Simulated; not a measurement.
Reaction (silylene formation by 1,1-elimination): `NC(=O)[SiH2]Cl` → `NC=O` + `[SiH]Cl`

Computed with an electronic-structure code on PBE0-D4/def2-TZVP structures; ΔE is electronic, products minus reactants. CCSD(T)/CBS is the MP2 limit (def2-TZVPP, def2-QZVPP) plus CCSD(T) − MP2 in def2-TZVPP, frozen cores. This one scheme is used for every species. Functionals use def2-TZVPP. B3LYP here is the variant with VWN-RPA as its local correlation; programs differ in this. Each species was taken in one conformer, which may not be the lowest.

```tsv
level	ΔE (kJ/mol)	difference from CCSD(T)/CBS
PBE-D4	187.4	-0.6
r2SCAN-D4	204.6	16.6
PBE0-D4	195.4	7.4
B3LYP-D4	180.7	-7.3
ωB97X-V	197.6	9.6
ωB97M-V	180.8	-7.2
B2PLYP	178.7	-9.3
PBE	177.6	-10.4
r2SCAN	202.0	14.0
PBE0	186.9	-1.1
B3LYP	165.1	-22.9
HF/def2-TZVPP	164.7	-23.3
MP2/def2-TZVPP	198.2	10.2
SCS-MP2/def2-TZVPP	187.0	-1.0
CCSD/def2-TZVPP	176.4	-11.6
CCSD(T)/def2-TZVPP	181.1	-6.9
HF/def2-QZVPP	164.9	-23.1
MP2/def2-QZVPP	202.2	14.2
SCS-MP2/def2-QZVPP	191.3	3.3
HF/CBS(def2)	165.0	-23.0
MP2/CBS(def2)	205.1	17.1
CCSD/CBS(def2)	183.3	-4.7
CCSD(T)/CBS	188.0	0
```

Largest T1 diagnostic among the species: 0.016.

In def2-TZVPP, CCSD(T) changes the Hartree–Fock value by +16.4 kJ/mol (the triples alone add +4.7 kJ/mol) and MP2 changes it by +33.5 kJ/mol. From PBE to PBE0 (25 % exact exchange), in def2-TZVPP and without D4, ΔE moves by +9.2 kJ/mol.

CCSD(T)/CBS has its own doubt, a few kJ/mol and more with outer-core shells, so smaller differences from it don't rank the levels.

Wall-clock times of runs on species here (3 to 9 atoms): PBE0-D4/def2-TZVPP single point (3 runs), 0.3 to 3.2 s each on 2 to 4 threads; B97M-V/def2-TZVPP single point (2 runs), 0.85 to 3.1 s each on 2 to 4 threads; PBE0-D4/def2-TZVP relaxation (3 runs), 1.9 to 30 s each on 2 to 4 threads; MP2/def2-QZVPP single point, 20 s on 4 threads. They ran on AMD EPYC 9R45 or Arm Neoverse V1 (where recorded). Some hosts were shared, so the times are rough. The program was a development build.
